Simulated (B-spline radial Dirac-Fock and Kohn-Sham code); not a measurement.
Photoelectron lines of Np at 2150 eV

System: the Np atom, configuration 1s2 2s2 2p6 3s2 3p6 3d10 4s2 4p6 4d10 4f14 5s2 5p6 5d10 5f4 6s2 6p6 6d1 7s2.

These are calculated numbers from a radial B-spline solver; the model is the independent-particle Dirac-Slater model, thresholds from Dirac-Fock. The asymmetry parameter β is from the dipole term alone. Kinetic energies are from the vacuum level. Open shells are spread statistically over j, without multiplet splitting.

```
  subshell  electrons  binding (eV)  kinetic (eV)  σ (kb)     β
   N1 (4s)          2        1514.2         635.8    18.1  1.57
N2 (4p1/2)          2        1343.7         806.3    18.7  1.16
N3 (4p3/2)          4        1097.8        1052.2    67.7  1.20
N4 (4d3/2)          4         826.0        1324.0    93.5  1.00
N5 (4d5/2)          6         780.9        1369.1       ?     ?
N6 (4f5/2)          6         421.5        1728.5     108  1.04
N7 (4f7/2)          8         410.1        1739.9     136  1.04
   O1 (5s)          2         349.3        1800.7    5.94  1.68
O2 (5p1/2)          2         280.5        1869.5    6.01  1.56
O3 (5p3/2)          4         222.4        1927.6    17.6  1.47
O4 (5d3/2)          4         118.6        2031.4    18.2  1.25
O5 (5d5/2)          6         109.9        2040.1    25.9  1.38
O6 (5f5/2)       1.71          7.44        2142.6    2.65  1.12
O7 (5f7/2)       2.29          6.54        2143.5    3.26  1.11
   P1 (6s)          2         57.48        2092.5    1.31  1.70
P2 (6p1/2)          2         35.42        2114.6    1.13  1.60
P3 (6p3/2)          4         25.53        2124.5    2.90  1.51
P4 (6d3/2)        0.4          4.66        2145.3   0.129  1.28
P5 (6d5/2)        0.6          4.39        2145.6   0.164  1.40
   Q1 (7s)          2          5.33        2144.7   0.132  1.70
```

Question: What are σ and β for N5 (4d5/2)?

Answer: σ = 136 kb, the largest of all subshells and 21 % of the total, and β = 1.20.

Run: 5.1 s of CPU time on 1 thread of Neoverse-V1 (shared host), peak memory 0.48 GiB.
